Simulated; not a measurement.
Coupled-cluster diagnostics for Cu(CNMe)H (C₂H₄CuN).

Geometry of the singlet (PBE0-D4/def2-SVP):

```xyz
8

C    -0.608    0.639    0.249
C     1.096   -1.157   -0.447
Cu   -1.837    1.938    0.750
N     0.166   -0.173   -0.071
H     1.832   -1.305    0.357
H     1.623   -0.847   -1.361
H     0.579   -2.109   -0.639
H    -2.851    3.014    1.162
```

Correlated methods freeze 12 core orbitals. Another isomer (singlet) lies 0.68 eV lower at PBE0-D4/def2-TZVP; other spin states weren't run for this one.

Q: Estimate the CCSD(T) correlation energy, the shares of MP2 and (T), T1 and the reference's ⟨S²⟩ for: charge 0, singlet, own geometry in def2-TZVP; and the rough time on 2 threads of Arm Neoverse N1 on a shared host.

A: 
| state | basis | correlation (eV) | MP2 share (%) | (T) share (%) | T1 | ⟨S²⟩ (pure) | wall time |
| --- | --- | --- | --- | --- | --- | --- | --- |
| charge 0, singlet, own geometry | def2-TZVP | -26.579 | 100.5 | 4.6 | 0.026 | 0.00 (0.00) | 77 s |
Customary marks for T1 are 0.02 (closed shells), 0.045 (open shells) and about 0.05 (3d metals). T1 exceeds 0.02 in 1 of 1 rows and 0.045 in 0; the higher it lies, the less the single-reference result can be trusted.
